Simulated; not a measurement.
Results at the PBE0-D4/def2-TZVP geometry: HOMO energy (PBE0/def2-TZVPP) -6.67 eV; size of the dipole moment (ωB97M-V/def2-TZVPP) 2.06 D; HOMO energy (B3LYP/def2-TZVPP) -6.46 eV.

Each molecule was computed in one conformer, which needn't be the lowest.

(1) Which molecule gave them?
A. `C[N](C)[Hf]1234([OH])([Cl])[C@@H]5[C@H]1[C@H]2[C@@]3(C)[C@@H]54`
B. `[OH][Zr]12345678([OH])([C@H]9[C@@H]1[C@@H]2[C@@H]3[C@H]94)[C@H]1[C@@H]5[C@@H]6[C@@H]7[C@H]18`
C. `CC[C@@]12[C@H]3[C@H]4[C@H]5[C@@H]1[Hf]4532([CH3])([Cl])[N](C)C`
D. `[CH3][Zr]12345678([OH])([C@H]9[C@@H]1[C@@H]2[C@@H]3[C@H]94)[C@H]1[C@@H]5[C@@H]6[C@@H]7[C@H]18`

Answers

(1) D. The others give `[OH][Zr]12345678([OH])([C@H]9[C@@H]1[C@@H]2[C@@H]3[C@H]94)[C@H]1[C@@H]5[C@@H]6[C@@H]7[C@H]18`: -6.65, 1.13, -6.44; `C[N](C)[Hf]1234([OH])([Cl])[C@@H]5[C@H]1[C@H]2[C@@]3(C)[C@@H]54`: -6.24, 3.79, -6.05; `CC[C@@]12[C@H]3[C@H]4[C@H]5[C@@H]1[Hf]4532([CH3])([Cl])[N](C)C`: -6.26, 2.60, -6.08.

B3LYP here is the variant with VWN-RPA as its local correlation; programs differ in this.

Wall times of runs on species here (25 to 31 atoms): PBE0-D4/def2-TZVPP single point (4 runs), 2.2 to 4.7 s each; PBE0-D4/def2-TZVP relaxation (4 runs), 24 to 95 s each. They ran on one NVIDIA H100 GPU, with 11 threads of AMD EPYC 7R13 (where recorded). Some hosts were shared with other jobs. The program was a development build.
